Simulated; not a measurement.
Au(CO)I (AuCIO), 4 atoms. Hardware: 2 threads of Intel Xeon Platinum 8375C on a shared host.

In the def2 sets Au, I take a core potential; there is no spin–orbit coupling. Correlated methods freeze 6 core orbitals; core or outer-core shells of Au, I are correlated, in sets that lack core-valence functions.

Question: How many basis functions does each of these runs have, and roughly what does it cost? PBE0-D4/def2-SVP, charge 0 singlet, energy, from earlier orbitals; B2PLYP/def2-TZVP, charge 0 singlet, energy, from earlier orbitals; PBE-D4/def2-TZVP, charge 0 singlet, energy, from earlier orbitals; BLYP-D4/def2-TZVP, charge 0 singlet, energy, from earlier orbitals; CCSD(T)/def2-TZVPP, charge 0 singlet, energy, from earlier orbitals; CAM-B3LYP-D4/def2-TZVP, charge 1 doublet at the geometry of the charge 0 singlet, energy, from earlier orbitals; PBE0-D4/def2-SVP, charge 0 singlet, relaxation, 5 steps; r2SCAN-D4/def2-TZVP, charge 0 singlet, energy and forces, from earlier orbitals; PBE0-D4/def2-SVP, charge 0 singlet, energy with a search over starts; ωB97X-V/def2-TZVP, charge 0 singlet, energy, from earlier orbitals; LC-ωPBE/def2-TZVP, charge 0 singlet, energy, from earlier orbitals; HSE06-D4/def2-TZVP, charge 0 singlet, energy, from earlier orbitals.

Answer: Other jobs shared the machine, so times can vary by a factor of up to 3. A dash marks memory too small to be measured apart from the calling script's.

| run | functions | fitting or Cholesky vectors | wall time | peak host memory (GiB) |
| --- | --- | --- | --- | --- |
| PBE-D4/def2-TZVP, charge 0 singlet, energy, from earlier orbitals | 152 | 1056 | 2.4 s | – |
| PBE0-D4/def2-SVP, charge 0 singlet, energy, from earlier orbitals | 86 | 934 | 2.4 s | – |
| PBE0-D4/def2-SVP, charge 0 singlet, energy with a search over starts | 86 | 934 | 2.4 s | – |
| BLYP-D4/def2-TZVP, charge 0 singlet, energy, from earlier orbitals | 152 | 1056 | 2.5 s | – |
| LC-ωPBE/def2-TZVP, charge 0 singlet, energy, from earlier orbitals | 152 | 1056 | 3.2 s | – |
| HSE06-D4/def2-TZVP, charge 0 singlet, energy, from earlier orbitals | 152 | 1160 | 3.8 s | – |
| r2SCAN-D4/def2-TZVP, charge 0 singlet, energy and forces, from earlier orbitals | 152 | 1056 | 4.7 s | – |
| B2PLYP/def2-TZVP, charge 0 singlet, energy, from earlier orbitals | 152 | 1266 | 6.5 s | – |
| ωB97X-V/def2-TZVP, charge 0 singlet, energy, from earlier orbitals | 152 | 1081 | 7.5 s | – |
| PBE0-D4/def2-SVP, charge 0 singlet, relaxation, 5 steps | 86 | 1043 | 19 s | – |
| CAM-B3LYP-D4/def2-TZVP, charge 1 doublet at the geometry of the charge 0 singlet, energy, from earlier orbitals | 152 | 1121 | 31 s | 0.74 |
| CCSD(T)/def2-TZVPP, charge 0 singlet, energy, from earlier orbitals | 168 | 1288 | 2.2 min | 2 |
